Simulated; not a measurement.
Program: an electronic-structure code.

input.yaml

```yaml
crystal:
  periodic: [false, false, false]
  atoms:
    - { symbol: "N", position_ang: [-0.141984, 2.016423, 1.262186] }
    - { symbol: C, position_ang: [-0.558397, 1.053562, 0.246395] }
    - { symbol: Si, position_ang: [0.488698, -0.524011, 0.199671] }
    - { symbol: C, position_ang: [-0.071061, -1.76361, -1.120081] }
    - { symbol: Br, position_ang: [0.004675, -0.936582, -2.882647] }
    - { symbol: H, position_ang: [-0.150127, 1.594605, 2.189199] }
    - { symbol: H, position_ang: [0.814889, 2.32346, 1.096929] }
    - { symbol: H, position_ang: [-1.618401, 0.789808, 0.407441] }
    - { symbol: H, position_ang: [-0.534703, 1.535821, -0.745117] }
    - { symbol: H, position_ang: [1.921357, -0.170341, -0.045013] }
    - { symbol: H, position_ang: [0.40519, -1.206732, 1.534052] }
    - { symbol: H, position_ang: [-1.109589, -2.091596, -0.970353] }
    - { symbol: H, position_ang: [0.569852, -2.655309, -1.157763] }
basis:
  gaussian: { orbitals: def2-SVP }
hamiltonian:
  xc: pbe0
  dispersion: d4
neb:
  order_check: false
  images: 5
  f_tol: 0.5
  max_iterations: 8
  initial_path: idpp
  final_atoms:
    - { symbol: "N", position_ang: [0.1520258, 1.86311908, 1.31202484] }
    - { symbol: C, position_ang: [-0.33957078, 1.05304839, 0.21038709] }
    - { symbol: Si, position_ang: [0.6122026, -0.5767831, 0.17222902] }
    - { symbol: C, position_ang: [-0.14462255, -1.77309689, -1.08807515] }
    - { symbol: Br, position_ang: [-0.16433193, -0.9645579, -2.86114209] }
    - { symbol: H, position_ang: [-0.12762363, 1.46727844, 2.20681933] }
    - { symbol: H, position_ang: [-0.22993774, 2.80585244, 1.27978667] }
    - { symbol: H, position_ang: [-1.4351086, 0.8607607, 0.19604927] }
    - { symbol: H, position_ang: [-0.1155279, 1.55842753, -0.74444299] }
    - { symbol: H, position_ang: [2.04722459, -0.35481683, -0.16635453] }
    - { symbol: H, position_ang: [0.52379918, -1.23790636, 1.516512] }
    - { symbol: H, position_ang: [-1.18614662, -2.02868884, -0.84649862] }
    - { symbol: H, position_ang: [0.42801658, -2.70713865, -1.17239585] }
  optimiser: bfgs
```

Command:

```bash
$ dft run input.yaml --threads 2 --pin off --max-ram 3072MiB --backend cpu --events-out ev --progress --plain --runs-dir out
```

Does this input run?

The input was rejected before any iteration.

```
Error: YAML parse error: error: line 42 column 14: unknown variant `bfgs`, expected one of quadratic_models, fire, lbfgs
  --> <input>:42:14
   |
40 |     - { symbol: H, position_ang: [-1.18614662, -2.02868884, -0.84649862] }
41 |     - { symbol: H, position_ang: [0.42801658, -2.70713865, -1.17239585] }
42 |   optimiser: bfgs
   |              ^ unknown variant `bfgs`, expected one of quadratic_models, fire, lbfgs
```

Timing: the PBE0-D4/def2-SVP path search behind this (13 atoms in its input) lasted 0.02 s of wall time on 2 threads of Intel Xeon Platinum 8488C (Sapphire Rapids). The host was shared, and the program was a development build.
